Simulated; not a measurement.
Ideal-gas functions of `[CH3][GeH]([Cl])[SeH]` at 298.15 K and 1 bar, from a frequency run at PBE0-D4/def2-TZVP.

Molar mass 204.07 g/mol, point group C1 (symmetry number 1), electronic degeneracy 1, moments of inertia 154.266, 418.22, 521.28 u Å². Harmonic wavenumbers (cm⁻¹, unscaled): 109, 134, 142, 159, 170, 290, 410, 576, 617, 674, 745, 818, 855, 1262, 1445, 1449, 2165, 2443, 3067, 3166, 3168.

Use S(trans) = R[1.5 ln M + 2.5 ln T − 1.1517]; rotational temperatures θ = 24.2544 K / I; S(rot) = R[ln(√π/σ · √(T³/θAθBθC)) + 1.5]; for each mode x = 1.438777 ν̃/T, S = R[x/(eˣ − 1) − ln(1 − e⁻ˣ)] and H = RT x/(eˣ − 1); 1 cm⁻¹ = 0.0119627 kJ/mol; R = 8.31446 J/(mol·K).

Problem. By hand: the entropy, in J/(mol·K).

Solution. Translation 175.2. Rotation: θ = 0.1572, 0.058, 0.0465 K, giving 120.6. Vibration, mode by mode: 13.75, 12.08, 11.62, 10.72, 10.19, 6.17, 3.88, 2.06, 1.76, 1.42, 1.08, 0.81, 0.70, 0.13, 0.06, 0.06, 0.00, 0.00, 0.00, 0.00, 0.00, in all 76.5. Electronic 0.0. Sum 372.3 J/(mol·K).

Problem. By hand: H − E and G − E in kJ/mol, counted from the electronic energy.

Solution. Zero-point energy ½ × 23864 × 0.0119627 = 142.7; thermal vibration 12.4; translation, rotation and pV give 4 RT = 9.9. H − E = 165.0 kJ/mol, and G − E = 165.0 − 298.15 × 372.3/1000 = 54.0 kJ/mol.

Vibration gives 21 % of the entropy, 37.5 J/(mol·K) of it from the modes under 150 cm⁻¹: soft modes count most, and the harmonic formula is weakest for them. The sum counts one conformer and one mirror image; others add a mixing term.

Wall-clock times of runs on this molecule (9 atoms): PBE0-D4/def2-TZVP relaxation, 28 s; PBE0-D4/def2-TZVP vibrational analysis, 2.9 min. They ran on 4 threads of Arm Neoverse V1. The hosts were shared with other jobs. The program was a development build.
